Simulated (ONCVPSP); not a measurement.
Logarithmic derivatives: Er, ONCV

| Item | Value |
| --- | --- |
| Element | Er |
| Generator | ONCVPSP 4.0.1 |
| Type | optimised norm-conserving Vanderbilt (ONCV) |
| Functional | PBEsol |
| Relativity | scalar-relativistic |
| Frozen core | [Kr] 4d10 |
| Valence charge | 22 |
| Reference configuration | 4f12 5s2 5p6 6s2 |
| Partial waves | 5s+6s: rc 2.00 bohr, ncon 4, nbas 7, qcut 7.5 1/bohr, 2 projectors; 5p: rc 1.45 bohr, ncon 5, nbas 8, qcut 4.5 1/bohr, 2 projectors, debl 2.9 Ha; d scattering state at 0.15 Ha: rc 1.90 bohr, ncon 5, nbas 10, qcut 4.3 1/bohr, 2 projectors, debl 1.2 Ha; 4f: rc 1.15 bohr, ncon 5, nbas 10, qcut 14.8 1/bohr, 2 projectors, debl 3.5 Ha |
| Local potential | polynomial inside 0.95 bohr (lpopt 5, dvloc0 4 Ha) |
| Core correction | Teter function, fcfact 2.5, rcfact 1.1 |

In the d channel the program set the typed energies aside and used 0.050, 1.250 Ha.

The phase is arctan(r·R′/R) of the radial function R(r), unwrapped; energies in Ha, scanned from -3 to 5 Ha. A pole is an energy at which the radial function vanishes at the test radius. The pseudo phase is shifted by a multiple of π to meet the all-electron one at the reference energy, and phase errors are pseudo minus all-electron; the curves can meet again beyond the range given. Levels narrower than the energy grid can be missing from the lists of poles.

Q: For each channel, where are the poles, and over which energies does the pseudopotential scatter like the atom?

A:

| channel | radius (bohr) | reference energy (Ha) | poles, all-electron | poles, pseudo | unbroken range about the reference energy with phases within 0.05 rad | phase error 1 Ha above the reference energy (rad) |
| --- | --- | --- | --- | --- | --- | --- |
| s | 2.03 | -0.14 | -1.60, 4.73 | -1.60, 4.69 | the whole range | -0.000 |
| p | 1.48 | -0.97 | 1.97 | 1.97 | the whole range | -0.000 |
| d | 1.93 | 0.05 | 1.76 | 1.76 | below 4.0 | -0.000 |
| f | 1.17 | -0.12 | 0.78 | 0.78 | the whole range | +0.000 |

Note: ghosts flagged at negative energy: s at -85.1 eV; GHOST(+) flagged for p at 223.4 eV. A true bound ghost makes a file unfit for plane-wave use.

Phases in the s channel:

```
E (Ha)  all-electron  pseudo
 -2.98         1.131   1.132
 -2.76         1.029   1.029
 -2.54         0.812   0.812
 -2.32         0.182   0.183
 -2.10        -0.913  -0.913
 -1.88        -1.366  -1.366
 -1.66        -1.540  -1.540
 -1.44        -1.636  -1.636
 -1.22        -1.702  -1.702
 -1.00        -1.757  -1.757
 -0.78        -1.808  -1.808
 -0.56        -1.862  -1.862
 -0.34        -1.923  -1.923
 -0.12        -1.999  -1.999
  0.10        -2.101  -2.101
  0.32        -2.247  -2.247
  0.54        -2.471  -2.471
  0.76        -2.817  -2.817
  0.98        -3.274  -3.274
  1.20        -3.700  -3.700
  1.42        -3.996  -3.996
  1.64        -4.184  -4.184
  1.86        -4.307  -4.307
  2.08        -4.392  -4.393
  2.30        -4.455  -4.455
  2.52        -4.502  -4.503
  2.74        -4.540  -4.540
  2.96        -4.570  -4.571
  3.18        -4.596  -4.597
  3.40        -4.618  -4.619
  3.62        -4.638  -4.639
  3.84        -4.655  -4.656
  4.06        -4.671  -4.672
  4.28        -4.685  -4.687
  4.50        -4.699  -4.701
  4.72        -4.712  -4.714
  4.94        -4.725  -4.727
```

The ONCVPSP run behind this needed 13 s of wall time on one thread (processor not recorded).
